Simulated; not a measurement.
A set of 12 reactions (ligand exchange), with CCSD(T)/CBS values in kJ/mol:

| reaction | ΔE |
| --- | --- |
| `[CH3][AlH][O][SiH2][SiH3]` + `[SiH3]N[SiH3]` → `[CH3][AlH][N]([SiH3])[SiH3]` + `O[SiH2][SiH3]` | 58.0 |
| `C=[N][GaH][CH3]` + H–F → `[CH3][GaH][F]` + `C=N` | -71.2 |
| `[SiH3][SiH2][AsH]S` + NH₃ → `N[AsH]S` + `[SiH3][SiH3]` | 65.2 |
| `[CH3][Cd][CH](C)C` + `CC(C)(C)O` → `[CH3][Cd][O]C(C)(C)C` + `CCC` | -64.1 |
| `[OH][Ga]([F])[CH2][SiH3]` + `CNC` → `C[N](C)[Ga]([OH])[F]` + `C[SiH3]` | -32.6 |
| `C[SiH2][Al]([CH3])[OH]` + `[SH][Ti]([Cl])([Cl])[Cl]` → `C[SiH2][S][Ti]([Cl])([Cl])[Cl]` + `[CH3][AlH][OH]` | -86.8 |
| `[SeH]C1=NCO1` + PH₃ → `P[SeH]` + `C1=NCO1` | -49.1 |
| `C=C(Br)BC` + `OCO` → `CBOCO` + `C=CBr` | -105.2 |
| `C[N]([SiH3])[AlH][F]` + `[NH2][AlH2]` → `[AlH2][NH][SiH3]` + `C[NH][AlH][F]` | -2.6 |
| `B[SiH](F)[SiH2]N` + `N[Si](O)(F)F` → `N[SiH2]O[Si](N)(F)F` + `B[SiH2]F` | -138.5 |
| `[CH3][AlH][SiH2]S[SiH3]` + H₂Se → `[CH3][AlH][SiH2][SeH]` + `[SiH3]S` | 17.5 |
| `CS[SiH2]S` + HI → `CS[SiH2]I` + H₂S | -29.5 |

Isolated molecules relaxed with PBE0-D4/def2-TZVP; ΔE leaves out vibrations. CCSD(T)/CBS adds triple-zeta CCSD(T) − MP2 to the extrapolated MP2 energy (def2 sets, frozen cores). This one scheme is used for every species. DFT in def2-TZVPP. B3LYP here is the variant with VWN-RPA as its local correlation; programs differ in this. def2 core potentials past Kr. For As, Br, Cd, Ga, I, Se, Ti outer-core shells are correlated without core-valence functions, which leaves a few kJ/mol of doubt a bond. Scalar relativity is left out up to krypton. Each species was taken in one conformer, which may not be the lowest. Close contacts that the SMILES don't draw, and that count in the energies: H···Al 1.98 Å in `[CH3][AlH][SiH2]S[SiH3]`.

Give the mean, mean absolute and largest difference (level minus CCSD(T)/CBS, kJ/mol) for: PBE-D4, B3LYP-D4, ωB97X-V, ωB97M-V, B2PLYP, r2SCAN, MP2/def2-TZVPP, SCS-MP2/def2-TZVPP, CCSD(T)/def2-TZVPP, HF/def2-QZVPP, SCS-MP2/def2-QZVPP, HF/CBS(def2), MP2/CBS(def2), CCSD/CBS(def2). (An estimate is asked.)

Computed: 
```tsv
level	mean	mean absolute	largest
PBE-D4	5.9	7.0	31.6
B3LYP-D4	-0.3	3.5	-5.9
ωB97X-V	-1.1	4.6	-13.2
ωB97M-V	-0.8	3.1	-10.6
B2PLYP	-2.1	5.7	-11.8
r2SCAN	1.2	4.6	11.5
MP2/def2-TZVPP	-0.5	4.1	-12.2
SCS-MP2/def2-TZVPP	-2.6	5.2	-10.4
CCSD(T)/def2-TZVPP	0.4	3.2	7.2
HF/def2-QZVPP	-10.4	15.5	-30.3
SCS-MP2/def2-QZVPP	-3.1	4.3	-11.1
HF/CBS(def2)	-10.5	15.6	-30.3
MP2/CBS(def2)	-0.9	4.4	-17.4
CCSD/CBS(def2)	-1.2	2.4	-5.8
```

The largest T1 diagnostic in the set is 0.026, for `[SH][Ti]([Cl])([Cl])[Cl]` (customary mark 0.02).

CCSD(T)/CBS is a level of theory with its own doubt, and the functionals carry their triple-zeta basis error, so these figures describe this set and don't rank the functionals.

Wall-clock times of runs on species here (2 to 19 atoms): PBE-D4/def2-TZVPP single point (48 runs), 0.2 to 15 s each on 2 to 4 threads, plus one NVIDIA H100 GPU for 6 of the runs; B97M-V/def2-TZVPP single point (37 runs), 0.45 to 17 s each on 2 to 4 threads, plus one NVIDIA H100 GPU for 3 of the runs; MP2/def2-QZVPP single point (37 runs), 4.7 to 52 s each on 2 to 4 threads, plus one NVIDIA H100 GPU for 6 of the runs; PBE0-D4/def2-TZVP vibrational analysis (35 runs), 1.2 s to 4.7 min each on 2 to 4 threads, plus one NVIDIA H100 GPU for 2 of the runs. They ran on various AMD EPYC, Arm Neoverse and Intel Xeon processors (where recorded). Some hosts and some GPUs were shared with other jobs. The program was a development build.
